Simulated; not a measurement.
**Nudged elastic band run: BBrH₅N**

The input (input.yaml):

```yaml
crystal:
  periodic: [false, false, false]
  atoms:
    - { symbol: B, position_ang: [-0.973858, -0.593878, 0.278789] }
    - { symbol: "N", position_ang: [-0.493586, 0.67708, -0.054767] }
    - { symbol: H, position_ang: [-1.332303, -1.330886, -0.604806] }
    - { symbol: H, position_ang: [-0.997405, -0.920943, 1.438489] }
    - { symbol: H, position_ang: [1.564675, 0.027414, -0.262225] }
    - { symbol: Br, position_ang: [2.962994, -0.269273, -0.432299] }
    - { symbol: H, position_ang: [-0.230067, 1.369566, 0.639292] }
    - { symbol: H, position_ang: [-0.50035, 1.040819, -1.002571] }
basis:
  gaussian: { orbitals: def2-SVP }
hamiltonian:
  xc: b3lyp
  dispersion: d4
neb:
  order_check: false
  images: 7
  f_tol: 0.05
  max_iterations: 60
  final_atoms:
    - { symbol: B, position_ang: [-0.11415989, -0.7728567, 0.22685595] }
    - { symbol: "N", position_ang: [-0.12115651, 0.78335566, -0.2522256] }
    - { symbol: H, position_ang: [-0.55513402, -1.4236865, -0.69566835] }
    - { symbol: H, position_ang: [-0.7419615, -0.82241475, 1.26245925] }
    - { symbol: H, position_ang: [0.45609247, 0.90017454, -1.09044861] }
    - { symbol: Br, position_ang: [1.86699598, -1.15801977, 0.53395732] }
    - { symbol: H, position_ang: [0.27947367, 1.38336044, 0.47494747] }
    - { symbol: H, position_ang: [-1.07005018, 1.10998609, -0.45997542] }
  initial_path:
    images:
      - { positions_ang: [[-0.973858, -0.593878, 0.278789], [-0.493586, 0.67708, -0.054767], [-1.332303, -1.330886, -0.604806], [-0.997405, -0.920943, 1.438489], [1.564675, 0.027414, -0.262225], [2.962994, -0.269273, -0.432299], [-0.230067, 1.369566, 0.639292], [-0.50035, 1.040819, -1.002571]] }
      - { positions_ang: [[-0.82527745, -0.65540115, 0.26694276], [-0.4190901, 0.735315, -0.07982305], [-1.22347637, -1.35115348, -0.61285079], [-0.89359078, -0.94145637, 1.41978141], [1.45004835, 0.19369862, -0.28036894], [2.71367776, -0.47436007, -0.3471664], [-0.26236982, 1.40933169, 0.63489447], [-0.53982158, 1.08392477, -1.00150745]] }
      - { positions_ang: [[-0.67669691, -0.71692429, 0.25509652], [-0.34459421, 0.79354999, -0.10487911], [-1.11464974, -1.37142097, -0.62089559], [-0.78977656, -0.96196974, 1.40107382], [1.3354217, 0.35998323, -0.29851289], [2.46436152, -0.67944713, -0.26203381], [-0.29467263, 1.44909737, 0.63049694], [-0.57929317, 1.12703054, -1.00044389]] }
      - { positions_ang: [[-0.52811636, -0.77844744, 0.24325028], [-0.27009831, 0.85178499, -0.12993516], [-1.00582311, -1.39168845, -0.62894038], [-0.68596234, -0.98248312, 1.38236623], [1.22079505, 0.52626785, -0.31665683], [2.21504527, -0.8845342, -0.17690121], [-0.32697545, 1.48886306, 0.62609941], [-0.61876475, 1.17013631, -0.99938034]] }
      - { positions_ang: [[-0.37953581, -0.83997059, 0.23140405], [-0.19560242, 0.91001999, -0.15499121], [-0.89699648, -1.41195594, -0.63698517], [-0.58214812, -1.00299649, 1.36365864], [1.1061684, 0.69255247, -0.33480077], [1.96572903, -1.08962127, -0.09176862], [-0.35927826, 1.52862875, 0.62170188], [-0.65823634, 1.21324208, -0.99831679]] }
      - { positions_ang: [[-0.31319183, -0.82319212, 0.23026702], [-0.17699094, 0.87835391, -0.17929981], [-0.81153086, -1.41488858, -0.65165597], [-0.62210146, -0.95785105, 1.33835879], [0.94364941, 0.74445798, -0.52371273], [1.94104577, -1.10672089, 0.06466286], [-0.19959028, 1.49231167, 0.58501327], [-0.7611898, 1.18742808, -0.86373145]] }
      - { positions_ang: [[-0.24684785, -0.80641364, 0.22913], [-0.15837946, 0.84668782, -0.20360841], [-0.72606525, -1.41782122, -0.66632676], [-0.66205481, -0.91270562, 1.31305895], [0.78113043, 0.7963635, -0.71262469], [1.9163625, -1.12382052, 0.22109435], [-0.0399023, 1.45599459, 0.54832467], [-0.86414326, 1.16161408, -0.7291461]] }
      - { positions_ang: [[-0.18050387, -0.78963517, 0.22799298], [-0.13976799, 0.81502174, -0.227917], [-0.64059964, -1.42075386, -0.68099756], [-0.70200815, -0.86756019, 1.2877591], [0.61861145, 0.84826902, -0.90153665], [1.89167924, -1.14092014, 0.37752583], [0.11978568, 1.41967752, 0.51163607], [-0.96709672, 1.13580008, -0.59456076]] }
      - { positions_ang: [[-0.11415989, -0.7728567, 0.22685595], [-0.12115651, 0.78335566, -0.2522256], [-0.55513402, -1.4236865, -0.69566835], [-0.7419615, -0.82241475, 1.26245925], [0.45609247, 0.90017454, -1.09044861], [1.86699598, -1.15801977, 0.53395732], [0.27947367, 1.38336044, 0.47494747], [-1.07005018, 1.10998609, -0.45997542]] }
```

Run as:

```bash
$ dft run input.yaml --threads 2 --pin off --max-ram 3072MiB --backend cpu --events-out ev --progress --plain --runs-dir out
```

Output, in part (warnings, iteration lines, the closing report on the highest movable image, with atoms numbered from 0):

```
NEB end point (image 0): max|allowed force component| = 1.931e-2 eV/Å (the criterion of neb.relax_end_points is 1.000e-2)
NEB end point (image 8): max|allowed force component| = 4.440e-3 eV/Å (the criterion of neb.relax_end_points is 1.000e-2)
NEB iter   1: max|band force component| = 5.057e0 eV/Å  barrier→ = 1.3671 eV  barrier← = 1.9184 eV  Δτ_max = 0.2000 Å  (221 SCF iters)
NEB iter   2: max|band force component| = 2.756e0 eV/Å  barrier→ = 0.7868 eV  barrier← = 1.3382 eV  Δτ_max = 0.1948 Å  (195 SCF iters)
NEB iter   3: max|band force component| = 2.552e0 eV/Å  barrier→ = 0.6713 eV  barrier← = 1.2227 eV  Δτ_max = 0.1439 Å  (197 SCF iters)
NEB iter   4: max|band force component| = 8.533e-1 eV/Å  barrier→ = 0.5796 eV  barrier← = 1.1310 eV  Δτ_max = 0.0354 Å  (197 SCF iters)
NEB iter   5: max|band force component| = 6.943e-1 eV/Å  barrier→ = 0.5531 eV  barrier← = 1.1044 eV  CI = image 3  Δτ_max = 0.1520 Å  (187 SCF iters)
NEB iter   6: max|band force component| = 6.431e-1 eV/Å  barrier→ = 0.6521 eV  barrier← = 1.2034 eV  CI = image 3  Δτ_max = 0.0572 Å  (195 SCF iters)
NEB iter   7: max|band force component| = 1.828e-1 eV/Å  barrier→ = 0.6431 eV  barrier← = 1.1945 eV  CI = image 3  Δτ_max = 0.0185 Å  (174 SCF iters)
NEB iter   8: max|band force component| = 1.364e-1 eV/Å  barrier→ = 0.6402 eV  barrier← = 1.1915 eV  CI = image 3  Δτ_max = 0.0293 Å  (161 SCF iters)
NEB iter   9: max|band force component| = 4.515e-2 eV/Å  barrier→ = 0.6387 eV  barrier← = 1.1900 eV  CI = image 3  Δτ_max = 0.0000 Å  (351 SCF iters)
Total energy: -72285.48858301 eV, -2656.4427085615 hartree
Atom 0 at    -0.545500    -0.646505     0.219559 Å, force    -0.055588     0.029367     0.004418 eV/Å
Atom 1 at    -0.246945     0.776975    -0.115533 Å, force    -0.016542    -0.036202     0.008986 eV/Å
Atom 2 at    -0.926100    -1.356640    -0.666733 Å, force     0.017343     0.011429    -0.000444 eV/Å
Atom 3 at    -0.589642    -0.945449     1.378608 Å, force     0.015530     0.009332    -0.009740 eV/Å
Atom 4 at     1.009388     0.387302    -0.243584 Å, force     0.023780    -0.014056    -0.001115 eV/Å
Atom 5 at     2.186149    -0.834331    -0.191859 Å, force     0.002623     0.017576    -0.003892 eV/Å
Atom 6 at    -0.309744     1.473321     0.625740 Å, force     0.007753    -0.007410     0.007899 eV/Å
Atom 7 at    -0.577507     1.145227    -1.006296 Å, force     0.005102    -0.010037    -0.006112 eV/Å
Dipole moment:    -0.787112     0.800024    -0.031361 e Å
```

The run converged. A vibrational analysis at the climbing image gives one clearly imaginary mode, 1084i cm⁻¹: a first-order saddle point. The orbitals stay closed-shell, which can raise the energy where a bond breaks towards radicals; this wasn't checked here.

Final band (atoms are numbered from 1 in the order of the input):

```json
{"image": "0", "path coordinate (Å)": "0.00", "energy (eV)": "0.00", "H5–Br6 (Å)": "1.44", "B1–Br6 (Å)": "4.01", "N2–H5 (Å)": "2.17"}
{"image": "1", "path coordinate (Å)": "0.54", "energy (eV)": "0.02", "H5–Br6 (Å)": "1.44", "B1–Br6 (Å)": "3.68", "N2–H5 (Å)": "2.16"}
{"image": "2", "path coordinate (Å)": "1.09", "energy (eV)": "0.15", "H5–Br6 (Å)": "1.46", "B1–Br6 (Å)": "3.18", "N2–H5 (Å)": "1.89"}
{"image": "3", "path coordinate (Å)": "1.63", "energy (eV)": "0.64", "H5–Br6 (Å)": "1.70", "B1–Br6 (Å)": "2.77", "N2–H5 (Å)": "1.32"}
{"image": "4", "path coordinate (Å)": "2.12", "energy (eV)": "0.06", "H5–Br6 (Å)": "2.01", "B1–Br6 (Å)": "2.35", "N2–H5 (Å)": "1.07"}
{"image": "5", "path coordinate (Å)": "2.61", "energy (eV)": "-0.43", "H5–Br6 (Å)": "2.46", "B1–Br6 (Å)": "2.08", "N2–H5 (Å)": "1.03"}
{"image": "6", "path coordinate (Å)": "3.09", "energy (eV)": "-0.48", "H5–Br6 (Å)": "2.68", "B1–Br6 (Å)": "2.05", "N2–H5 (Å)": "1.03"}
{"image": "7", "path coordinate (Å)": "3.58", "energy (eV)": "-0.52", "H5–Br6 (Å)": "2.80", "B1–Br6 (Å)": "2.04", "N2–H5 (Å)": "1.03"}
{"image": "8", "path coordinate (Å)": "4.07", "energy (eV)": "-0.55", "H5–Br6 (Å)": "2.98", "B1–Br6 (Å)": "2.04", "N2–H5 (Å)": "1.02"}
```

Run time: 83 s on 2 threads of Intel(R) Xeon(R) Platinum 8488C (Sapphire Rapids) (shared host), peak memory 0.21 GiB.
